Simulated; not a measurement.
`CS[CH2][ZnH]` + `BS` → `B[S][ZnH]` + `CSC` at 298.15 K and 1 bar (ligand exchange at a Zn–C bond).

Gas-phase electronic energies from the program, PBE0-D4/def2-TZVP geometries. CCSD(T)/CBS is the MP2 limit (def2-TZVPP, def2-QZVPP) plus CCSD(T) − MP2 in def2-TZVPP, frozen cores. This one scheme is used for every species. Scalar relativity is left out up to krypton. One conformer a species, not always the lowest.

| species | CCSD(T)/CBS energy (Eh) | H − E (kJ/mol) | S (J/(mol·K)) |
| --- | --- | --- | --- |
| `CS[CH2][ZnH]` | -2255.84623 | 207.3 | 346.4 |
| `BS` | -424.38198 | 90.6 | 245.0 |
| `B[S][ZnH]` | -2202.78318 | 91.3 | 306.3 |
| `CSC` | -477.48821 | 214.0 | 283.0 |

H − E and S are ideal-gas, rigid-rotor, harmonic terms from PBE0-D4/def2-TZVP, for one conformer and one mirror image of each species. 1 Eh = 2625.50 kJ/mol, R = 8.31446 J/(mol·K).

Problem. By hand: ΔE, ΔH, ΔS and ΔG.

Solution. ΔE = (-2202.78318) + (-477.48821) − (-2255.84623) − (-424.38198) = -0.04318 Eh = -113.4 kJ/mol. Δ(H − E) = 91.3 + 214.0 − 207.3 − 90.6 = 7.4, so ΔH = -106.0 kJ/mol. ΔS = 306.3 + 283.0 − 346.4 − 245.0 = -2.1 J/(mol·K). ΔG = -106.0 − 298.15 × (-2.1)/1000 = -105.4 kJ/mol.

Problem. By hand: the equilibrium constant, and the temperature at which ΔG would vanish if ΔH and ΔS stayed fixed.

Solution. log₁₀ K = −ΔG/(RT ln 10) = 18.5. ΔG = 0 at ΔH/ΔS = 50476 K, far beyond where these terms or the molecules hold.

The number of gas molecules stays the same, so ΔS is small and ΔH decides. A doubt of 5 kJ/mol in ΔE shifts log₁₀ K by 0.9 here. Other conformers and mirror images would add mixing entropy, several J/(mol·K) or more a flexible species. These are equilibria of isolated gas molecules and say nothing of rates. Largest T1 diagnostic: 0.017 (customary marks: 0.02 for closed shells, 0.045 for open ones).

Wall-clock times of runs on species here (5 to 10 atoms): PBE0-D4/def2-TZVPP single point (4 runs), 0.55 to 3 s each on 2 to 4 threads; MP2/def2-QZVPP single point, 12 s on 2 threads; CCSD(T)/def2-QZVPP single point, 12 s on 2 threads; CCSD(T)/def2-TZVPP single point (2 runs), 1.5 to 27 s each on 2 threads; PBE0-D4/def2-TZVP relaxation (4 runs), 4.1 to 28 s each on 2 to 4 threads; PBE0-D4/def2-TZVP vibrational analysis (4 runs), 8 to 92 s each on 2 to 4 threads. They ran on AMD EPYC 7R13 or Arm Neoverse V2 (where recorded). Some hosts were shared, and the program was a development build.
